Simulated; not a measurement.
Results of a calculation; reference values are marked as such.
Ionisation ladder of manganese, from Mn I to Mn IV. Each ion is in the ground configuration listed by NIST, and IE = E(next ion) - E(this ion). Code: a radial shooting solver on a logarithmic mesh with Libxc functionals. Model: non-relativistic Kohn-Sham, PBE, spin-polarised, spherical densities, point nucleus; open shells are filled with parallel spins first.

| species | configuration | E (hartree) | IE, Delta-SCF (eV) | -e(HOMO) (eV) | HOMO | <r> HOMO (bohr) | IE, NIST (eV) | kind | error (eV) |
|---|---|---|---|---|---|---|---|---|---|
| Mn I | [Ar] 3d5 4s2 | -1150.75609 | 7.161 | 4.417 | 4s down | 3.32 | 7.434 | exp. | -0.273 |
| Mn II | [Ar] 3d5 4s1 | -1150.49294 | 16.104 | 12.457 | 4s up | 2.77 | 15.640 | exp. | +0.464 |
| Mn III | [Ar] 3d5 | -1149.90112 | 34.342 | 26.038 | 3d up | 1.13 | 33.67 | exp. | +0.674 |
| Mn IV | [Ar] 3d4 | -1148.63908 | 52.644 | 43.090 | 3d up | 1.03 | 51.2 | semi-emp. | +1.434 |

Reference values: NIST Atomic Spectra Database (exp. = measured, semi-emp. = semi-empirical, theory = theoretical value adopted there). Errors are taken from the NIST values before rounding. The ionisation energy per charge of the ion left behind rises most, in proportion, at Mn III ([Ar] 3d5), from 8.052 to 11.447 eV. Against the entries that are not theoretical the mean signed error is +1.0 % and the largest -3.7 %. Open shells are spherical and high-spin; term and fine-structure splittings are not resolved.

Cost: 5 timed runs behind this needed 0.12 to 4.1 s of wall time each (median 0.13 s), on one thread (processor not recorded).
